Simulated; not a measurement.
Reactions of C2H7FSi2, SMILES `CC1(F)[SiH2][SiH2]1`.

Calculated with an electronic-structure code (gas phase, PBE0-D4/def2-TZVP geometries, no zero-point term in ΔE). CBS: MP2 limit from def2 TZ/QZ plus the TZ coupled-cluster correction, frozen cores. This one scheme is used for every species, atoms too. DFT in def2-TZVPP. No spin–orbit coupling; open shells (•) take unrestricted orbitals. Spin–orbit coupling would lower the free atoms: a little for C, F, Si. One conformer a species, not always the lowest.

| reaction | HF/CBS(def2) (eV) | B2PLYP (eV) | ωB97M-V (eV) |
| --- | --- | --- | --- |
| `CC1(F)[SiH2][SiH2]1` + H₂ → `CC1[SiH2][SiH2]1` + H–F | -1.41 | -1.30 | -1.25 |
| `CC1(F)[SiH2][SiH2]1` + H₂O → `OC1(F)[SiH2][SiH2]1` + CH₄ | 0.21 | 0.21 | 0.23 |
| `CC1(F)[SiH2][SiH2]1` → 2 C• + F• + 7 H• + 2 Si• | 31.00 | 41.76 | 42.47 |
| `CC1(F)[SiH2][SiH2]1` → `FC1([SiH3])C[SiH2]1` | -0.17 | -0.07 | -0.09 |
| `CC1(F)[SiH2][SiH2]1` → `FC1C[SiH2][SiH2]1` | -0.96 | -0.83 | -0.85 |

Problem. Give the CCSD(T)/CBS values in the same order. (Best estimate.)

Solution. Computed: -1.37, 0.34, 42.36, -0.05, -0.85 eV.

Largest T1 diagnostic: 0.015, for `OC1(F)[SiH2][SiH2]1`.

Wall times of runs on species here (2 to 12 atoms): B97M-V/def2-TZVPP single point (7 runs), 0.15 to 23 s each; CCSD(T)/def2-TZVPP single point (9 runs), 0.1 s to 3.2 min each. They ran on 2 to 4 threads of various AMD EPYC, Arm Neoverse and Intel Xeon processors (where recorded). Some hosts were shared, so the times are rough. The program was a development build.
